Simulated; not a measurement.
H₃ClF₂GaN (SMILES N.[F][Ga]([F])[Cl]), singlet, geometry from GFN2-xTB (such geometries of metal compounds can be far from the true shape); the program with PBE0/def2-SV(P).

The input:
Input:
```yaml
crystal:
  periodic: [false, false, false]
  atoms:
    - {symbol: Ga, position_ang: [0.04208068, -0.04928256, 0.17937433]}
    - {symbol: F, position_ang: [1.71885984, -0.41279236, 0.59681522]}
    - {symbol: F, position_ang: [-1.02948959, -1.14875676, 1.05212150]}
    - {symbol: Cl, position_ang: [-0.55421090, 1.86005680, -0.33647190]}
    - {symbol: N, position_ang: [0.17772380, -1.51862142, -1.40839333]}
    - {symbol: H, position_ang: [-0.68932442, -1.73319077, -1.89633972]}
    - {symbol: H, position_ang: [0.43929787, -2.32730752, -0.84048098]}
    - {symbol: H, position_ang: [0.91871209, -1.34841570, -2.08543819]}
basis:
  gaussian:
    orbitals: def2-SV_P_.json
hamiltonian:
  xc: pbe0
```
The basis file holds def2-SV(P) in the JSON format of the Basis Set Exchange.

Write the output that the program gives for this input, abridged.


```
Functional definition: PBE0
965 factors; integrals over basis functions are off by at most 4.9e-4 eV
mean field evaluation 1: about -71836.9209 eV, gradient 6.4e1 eV
mean field evaluation 2: about -71828.4730 eV, gradient 9.8e1 eV
mean field evaluation 4: about -71843.7749 eV, gradient 3.0e0 eV
mean field evaluation 8: about -71843.8944 eV, gradient 2.0e-1 eV
mean field evaluation 16: about -71843.8945 eV, gradient 7.8e-5 eV
mean field -71843.89446819 eV, -2640.2144241654 hartree, gradient 7.9e-5 eV, S^2 0.000000; 0 other end points of the search recorded, 0 dependent functions left out
reference -71843.89449800 eV, -2640.2144252608 hartree; 38, 38 occupied and 60, 60 virtual orbitals, 965 factors
Total energy: -71843.89449800 eV, -2640.2144252608 hartree
```
